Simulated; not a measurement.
The same hydrolysis along the group B, Al, Ga, In.

Computed with an electronic-structure code on PBE0-D4/def2-TZVP structures; ΔE is electronic, products minus reactants. CBS: MP2 limit from def2 TZ/QZ plus the TZ coupled-cluster correction, frozen cores. This one scheme is used for every species. DFT in def2-TZVPP. Elements past krypton have def2 core potentials. For Ga, In, Se outer-core shells are correlated without core-valence functions, which leaves a few kJ/mol of doubt a bond. Scalar relativity is left out up to krypton. Each species was taken in one conformer, which may not be the lowest.

```json
{"reaction": "`C[Se]B(F)F` + H₂O → `OB(F)F` + `C[SeH]`", "CCSD(T)/CBS(def2) (eV)": "-0.70"}
{"reaction": "`C[Se][Al]([F])[F]` + H₂O → `[OH][Al]([F])[F]` + `C[SeH]`", "CCSD(T)/CBS(def2) (eV)": "?"}
{"reaction": "`C[Se][Ga]([F])[F]` + H₂O → `[OH][Ga]([F])[F]` + `C[SeH]`", "CCSD(T)/CBS(def2) (eV)": "0.61"}
{"reaction": "`C[Se][In]([F])[F]` + H₂O → `[OH][In]([F])[F]` + `C[SeH]`", "CCSD(T)/CBS(def2) (eV)": "1.03"}
```

**Question.** Fill in the missing values. (Estimate.)

**Answer.** Computed: `C[Se][Al]([F])[F]` + H₂O → `[OH][Al]([F])[F]` + `C[SeH]`: -0.16 eV.

Largest T1 diagnostic: 0.018, for `[OH][In]([F])[F]`.

Wall-clock times of runs on species here (3 to 8 atoms): PBE0-D4/def2-TZVPP single point (10 runs), 0.2 to 4.6 s each; PBE0-D4/def2-TZVP vibrational analysis (10 runs), 0.8 s to 3 min each. They ran on 2 to 4 threads of various AMD EPYC, Arm Neoverse and Intel Xeon processors (where recorded). Some hosts were shared, and the program was a development build.
